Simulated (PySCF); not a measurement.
Geometry:
| atom | x (Å) | y (Å) | z (Å) |
| --- | --- | --- | --- |
| Co1 | -0.013 | -0.012 | 0.669 |
| C2 | 1.175 | 0.080 | 2.358 |
| C3 | 0.427 | -1.139 | 2.402 |
| C4 | -0.940 | -0.789 | 2.374 |
| C5 | -1.036 | 0.647 | 2.359 |
| C6 | 0.271 | 1.184 | 2.390 |
| H7 | 2.262 | 0.153 | 2.341 |
| H8 | 0.842 | -2.145 | 2.417 |
| H9 | -1.783 | -1.479 | 2.366 |
| H10 | -1.964 | 1.216 | 2.338 |
| H11 | 0.541 | 2.238 | 2.390 |
| C12 | 1.245 | -0.012 | -0.549 |
| N13 | 2.104 | -0.011 | -1.360 |
| C14 | 3.100 | 0.009 | -2.341 |
| H15 | 3.155 | 0.995 | -2.833 |
| H16 | 2.903 | -0.750 | -3.117 |
| H17 | 4.085 | -0.207 | -1.899 |
| C18 | -1.258 | -0.021 | -0.562 |
| N19 | -2.099 | -0.033 | -1.390 |
| C20 | -3.081 | 0.008 | -2.385 |
| H21 | -3.001 | -0.862 | -3.057 |
| H22 | -2.989 | 0.922 | -2.996 |
| H23 | -4.088 | -0.001 | -1.937 |

Geometry: PBE0-D3(BJ)/def2-SVP; GIAO shifts from PySCF 2.14, gas phase, non-relativistic, averaged over equivalent atoms.

At B3LYP/pcSseg-1 (pcSseg-2 on Co) (315 basis functions):
| atoms | δ (ppm) |
| --- | --- |
| Co1 | -2986.2 |
| C12/C18 | 200.8 |
| C2/C3/C4/C5/C6 | 84.3 |
| C14/C20 | 27.5 |
| H7/H8/H9/H10/H11 | 4.34 |
| H15/H16/H17/H21/H22/H23 | 3.25 |
| N13/N19 | 174.4 |

Referencing at the same level of theory: ⁵⁹Co (-6330.60 ppm) against [Co(CN)6]3-; ¹³C (179.24 ppm), ¹H (31.38 ppm) vs TMS; ¹⁵N (263.54 ppm) against NH3.

**Question.** What do these become at PBE0/pcSseg-1 (pcSseg-2 on Co)?

**Answer.** 
```tsv
atoms	δ at PBE0/pcSseg-1 (pcSseg-2 on Co)	change
Co1	-3175.8	-189.6
C12/C18	202.8	+2.0
C2/C3/C4/C5/C6	83.3	-1.0
C14/C20	27.8	+0.3
H7/H8/H9/H10/H11	4.39	+0.05
H15/H16/H17/H21/H22/H23	3.22	-0.03
N13/N19	175.0	+0.6
```

Scale: [Co(CN)6]3- for ⁵⁹Co (σref -6792.94); ¹³C (σref 184.41) and ¹H (σref 31.27) against TMS; ¹⁵N (σref 265.67) vs NH3 (reference shieldings calculated alike).

The largest change is at Co1 (Co bonded to 7 C). Cost: 315 basis functions. The order of the carbon signals is the same at both levels.

The averaged H atoms aren't alike in the static structure (σ from 26 to 28 ppm); the average presumes fast exchange among these sites. Experimental scales use liquid or dissolved standards, which lie at an offset from isolated NH3 (liquid NH3: subtract about 20 ppm). Unscaled 15N shifts of sp2 nitrogen come out 20 to 40 ppm too high even then.

Wall-clock times with 23 atoms in the input: B3LYP/pcSseg-1 Co:pcSseg-2 NMR shielding, 53 s; PBE0/pcSseg-1 Co:pcSseg-2 NMR shielding, 73 s. They ran on 2 threads of Intel Xeon 6975P-C. This isn't a like-for-like benchmark. The hosts were shared, so the times are rough.
